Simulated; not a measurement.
**Molecular dynamics of BCl2H4N**

Input:

```yaml
crystal:
  periodic: [false, false, false]
  atoms:
    - { symbol: B, position_ang: [-0.09462, 0.278498, 0.24552] }
    - { symbol: "N", position_ang: [-0.073219, 0.110824, 1.778115] }
    - { symbol: H, position_ang: [-0.841742, -0.389345, 2.185568] }
    - { symbol: H, position_ang: [0.808902, -0.13759, 2.186909] }
    - { symbol: Cl, position_ang: [1.509049, 0.016602, -0.555904] }
    - { symbol: Cl, position_ang: [-1.573599, -0.401444, -0.550397] }
    - { symbol: H, position_ang: [-0.281354, 1.646102, 0.249394] }
    - { symbol: H, position_ang: [-0.243816, 1.330153, 1.191196] }
basis:
  gaussian: { orbitals: def2-SVP }
hamiltonian:
  xc: hf
md:
  timestep: 0.5
  n_steps: 200
  ensemble: nve
  temperature: 100.0
  initial_velocities: maxwell_boltzmann
  seed: 7439
```

Command:

```bash
$ dft run input.yaml --threads 1 --pin off --max-ram 2048MiB --backend cpu --events-out ev --progress --plain --runs-dir out
```

It starts at the highest image of a converged band. Of that band: Neighbouring images differ by up to 1.5 eV, so the band resolves the path poorly. A vibrational analysis at the climbing image gives one clearly imaginary mode, 1852i cm⁻¹: a first-order saddle point.

Output, in part (one step line in 7, the closing report, with atoms numbered from 0):

```
md step     0: t =     0.00 fs  T =   100.0 K  F+E_penalty+E_count = -27214.97962382 eV  E_kin = 0.077556 eV  conserved = -27214.90206782 eV  (36 SCF iters)
md step     7: t =     3.50 fs  T =    62.4 K  F+E_penalty+E_count = -27214.94995962 eV  E_kin = 0.048399 eV  conserved = -27214.90156098 eV  (27 SCF iters)
md step    14: t =     7.00 fs  T =   131.3 K  F+E_penalty+E_count = -27215.00299094 eV  E_kin = 0.101860 eV  conserved = -27214.90113077 eV  (34 SCF iters)
md step    21: t =    10.50 fs  T =   419.0 K  F+E_penalty+E_count = -27215.22553868 eV  E_kin = 0.324993 eV  conserved = -27214.90054539 eV  (33 SCF iters)
md step    28: t =    14.00 fs  T =  1172.2 K  F+E_penalty+E_count = -27215.81067274 eV  E_kin = 0.909100 eV  conserved = -27214.90157303 eV  (33 SCF iters)
md step    35: t =    17.50 fs  T =  1959.3 K  F+E_penalty+E_count = -27216.42205002 eV  E_kin = 1.519534 eV  conserved = -27214.90251585 eV  (33 SCF iters)
md step    42: t =    21.00 fs  T =  2495.9 K  F+E_penalty+E_count = -27216.83798907 eV  E_kin = 1.935711 eV  conserved = -27214.90227777 eV  (33 SCF iters)
md step    49: t =    24.50 fs  T =  2858.2 K  F+E_penalty+E_count = -27217.11887911 eV  E_kin = 2.216680 eV  conserved = -27214.90219947 eV  (36 SCF iters)
md step    56: t =    28.00 fs  T =  3129.1 K  F+E_penalty+E_count = -27217.32893867 eV  E_kin = 2.426814 eV  conserved = -27214.90212430 eV  (37 SCF iters)
md step    63: t =    31.50 fs  T =  3067.1 K  F+E_penalty+E_count = -27217.28140860 eV  E_kin = 2.378721 eV  conserved = -27214.90268714 eV  (38 SCF iters)
md step    70: t =    35.00 fs  T =  2761.2 K  F+E_penalty+E_count = -27217.04380495 eV  E_kin = 2.141467 eV  conserved = -27214.90233795 eV  (37 SCF iters)
md step    77: t =    38.50 fs  T =  2582.6 K  F+E_penalty+E_count = -27216.90602250 eV  E_kin = 2.002956 eV  conserved = -27214.90306666 eV  (37 SCF iters)
md step    84: t =    42.00 fs  T =  2478.2 K  F+E_penalty+E_count = -27216.82493417 eV  E_kin = 1.921961 eV  conserved = -27214.90297323 eV  (35 SCF iters)
md step    91: t =    45.50 fs  T =  2251.4 K  F+E_penalty+E_count = -27216.64851844 eV  E_kin = 1.746058 eV  conserved = -27214.90246028 eV  (35 SCF iters)
md step    98: t =    49.00 fs  T =  2226.9 K  F+E_penalty+E_count = -27216.62927176 eV  E_kin = 1.727130 eV  conserved = -27214.90214147 eV  (35 SCF iters)
md step   105: t =    52.50 fs  T =  2548.2 K  F+E_penalty+E_count = -27216.87918122 eV  E_kin = 1.976278 eV  conserved = -27214.90290354 eV  (33 SCF iters)
md step   112: t =    56.00 fs  T =  2748.0 K  F+E_penalty+E_count = -27217.03471509 eV  E_kin = 2.131258 eV  conserved = -27214.90345685 eV  (34 SCF iters)
md step   119: t =    59.50 fs  T =  2765.5 K  F+E_penalty+E_count = -27217.04748942 eV  E_kin = 2.144835 eV  conserved = -27214.90265490 eV  (33 SCF iters)
md step   126: t =    63.00 fs  T =  2947.0 K  F+E_penalty+E_count = -27217.18837615 eV  E_kin = 2.285582 eV  conserved = -27214.90279393 eV  (33 SCF iters)
md step   133: t =    66.50 fs  T =  3081.3 K  F+E_penalty+E_count = -27217.29211045 eV  E_kin = 2.389735 eV  conserved = -27214.90237540 eV  (33 SCF iters)
md step   140: t =    70.00 fs  T =  2876.2 K  F+E_penalty+E_count = -27217.13311598 eV  E_kin = 2.230665 eV  conserved = -27214.90245070 eV  (33 SCF iters)
md step   147: t =    73.50 fs  T =  2534.9 K  F+E_penalty+E_count = -27216.86792256 eV  E_kin = 1.965951 eV  conserved = -27214.90197168 eV  (35 SCF iters)
md step   154: t =    77.00 fs  T =  2346.4 K  F+E_penalty+E_count = -27216.72214806 eV  E_kin = 1.819751 eV  conserved = -27214.90239671 eV  (33 SCF iters)
md step   161: t =    80.50 fs  T =  2178.1 K  F+E_penalty+E_count = -27216.59059782 eV  E_kin = 1.689220 eV  conserved = -27214.90137771 eV  (28 SCF iters)
md step   168: t =    84.00 fs  T =  2220.7 K  F+E_penalty+E_count = -27216.62326016 eV  E_kin = 1.722286 eV  conserved = -27214.90097429 eV  (26 SCF iters)
md step   175: t =    87.50 fs  T =  2508.9 K  F+E_penalty+E_count = -27216.84678328 eV  E_kin = 1.945817 eV  conserved = -27214.90096638 eV  (36 SCF iters)
md step   182: t =    91.00 fs  T =  2922.8 K  F+E_penalty+E_count = -27217.16859581 eV  E_kin = 2.266816 eV  conserved = -27214.90178013 eV  (33 SCF iters)
md step   189: t =    94.50 fs  T =  2978.2 K  F+E_penalty+E_count = -27217.21161489 eV  E_kin = 2.309771 eV  conserved = -27214.90184354 eV  (33 SCF iters)
md step   196: t =    98.00 fs  T =  2968.4 K  F+E_penalty+E_count = -27217.20336114 eV  E_kin = 2.302170 eV  conserved = -27214.90119068 eV  (33 SCF iters)
md step   200: t =   100.00 fs  T =  3059.6 K  F+E_penalty+E_count = -27217.27605108 eV  E_kin = 2.372927 eV  conserved = -27214.90312377 eV  (36 SCF iters)
Total energy: -27217.27605108 eV, -1000.2164463447 hartree
Atom 0 at     0.009073    -0.469745     0.391544 Å, force    -0.447161     1.022060    -1.039419 eV/Å
Atom 1 at     0.040164    -0.723161     1.713129 Å, force    -1.293847    -0.828424     3.179945 eV/Å
Atom 2 at    -0.775920    -0.887146     2.314882 Å, force     0.698225     0.131764    -1.216670 eV/Å
Atom 3 at     0.839257    -0.637039     2.291364 Å, force     0.747159     0.008122    -0.120839 eV/Å
Atom 4 at     1.471675     0.039424    -0.431272 Å, force     0.555732    -0.076693    -0.461723 eV/Å
Atom 5 at    -1.549022    -0.358873    -0.434631 Å, force    -0.260106    -0.256846    -0.341305 eV/Å
Atom 6 at    -1.452145    10.813214    -3.614483 Å, force     0.035204    -0.263134    -0.528772 eV/Å
Atom 7 at    -1.406730    10.473738    -4.296118 Å, force    -0.035206     0.263151     0.528784 eV/Å
Dipole moment:     0.026559    -0.138611     0.644091 e Å
```

The run went to its last step. The conserved energy stayed within 0.21 meV per atom of its start (net change -0.13 meV per atom), so the integration is sound. The kinetic energy rose, since the run started high on the potential surface and went downhill. It ends in pieces (BCl2H2N + H2), so much of that is their flight and rotation, not heat. A run of 0.1 ps of so small a system gives no equilibrium averages. The orbitals stay closed-shell, which can raise the energy where a bond breaks towards radicals; this wasn't checked here.

Between its relaxed ends the band would form B1–H7, N2–H8 and break H7–H8. These pairs go: B1–H7 1.38 → 12.06 Å, N2–H8 1.36 → 12.79 Å, H7–H8 0.99 → 0.76 Å. In the last frame they stand as before the step (other bonds may differ from the relaxed reactants and products). Also parted: B1–H8 1.42 → 11.99 Å. It ends as BCl2H2N + H2. Pairs count as bonded within 1.25 times the sum of covalent radii (0.12 Å more for H–H).

Last frame:

```xyz
8
Properties=species:S:1:pos:R:3
B 0.009 -0.470 0.392
N 0.040 -0.723 1.713
H -0.776 -0.887 2.315
H 0.839 -0.637 2.291
Cl 1.472 0.039 -0.431
Cl -1.549 -0.359 -0.435
H -1.452 10.813 -3.615
H -1.407 10.474 -4.296
```

Time of the run: 3.5 min on 1 thread of Arm Neoverse V2 (shared host), peak memory 0.15 GiB.
